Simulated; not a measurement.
`CC(O)[O][AlH2]` + H₂ → `CC[O][AlH2]` + H₂O at 400 K and 1 bar (hydrogenolysis of a C–O bond).

Program: an electronic-structure code. Geometries: PBE0-D4/def2-TZVP. ΔE: electronic, gas phase. CCSD(T)/CBS adds triple-zeta CCSD(T) − MP2 to the extrapolated MP2 energy (def2 sets, frozen cores). This one scheme is used for every species. One conformer a species, not always the lowest.

```
         species  CCSD(T)/CBS energy (Eh)  H − E (kJ/mol)  S (J/(mol·K))
`CC(O)[O][AlH2]`               -472.71612           267.2          386.3
              H₂                 -1.17544            38.0          139.0
   `CC[O][AlH2]`               -397.53493           250.2          359.8
             H₂O                -76.37941            69.8          198.6
```

H − E and S are ideal-gas, rigid-rotor, harmonic terms from PBE0-D4/def2-TZVP, for one conformer and one mirror image of each species. For small species the MP2-based limit differs from directly extrapolated CCSD(T) by up to some mEh (0.8 for H₂); such offsets cancel only in part. 1 Eh = 2625.50 kJ/mol, R = 8.31446 J/(mol·K).

By hand: ΔE, ΔH, ΔS and ΔG.

ΔE = (-397.53493) + (-76.37941) − (-472.71612) − (-1.17544) = -0.02278 Eh = -59.8 kJ/mol. Δ(H − E) = 250.2 + 69.8 − 267.2 − 38.0 = 14.8, so ΔH = -45.0 kJ/mol. ΔS = 359.8 + 198.6 − 386.3 − 139.0 = 33.1 J/(mol·K). ΔG = -45.0 − 400 × (33.1)/1000 = -58.2 kJ/mol.

By hand: the equilibrium constant, and the temperature at which ΔG would vanish if ΔH and ΔS stayed fixed.

log₁₀ K = −ΔG/(RT ln 10) = 7.6. ΔH and −TΔS have one sign here, so there is no such temperature.

ΔH outweighs TΔS. A doubt of 5 kJ/mol in ΔE shifts log₁₀ K by 0.7 here. Other conformers and mirror images would add mixing entropy, several J/(mol·K) or more a flexible species. Modes under 60 cm⁻¹, often nearly free rotors, make the harmonic entropy too high. These are equilibria of isolated gas molecules and say nothing of rates. Largest T1 diagnostic: 0.012 (customary marks: 0.02 for closed shells, 0.045 for open ones).

Wall-clock times of runs on species here (2 to 12 atoms): PBE0-D4/def2-TZVP relaxation (4 runs), 0.15 to 56 s each; PBE0-D4/def2-TZVP vibrational analysis (4 runs), 0.15 s to 3.6 min each. They ran on 2 to 4 threads of virtual AMD Turin (where recorded). Some hosts were shared with other jobs. The program was a development build.
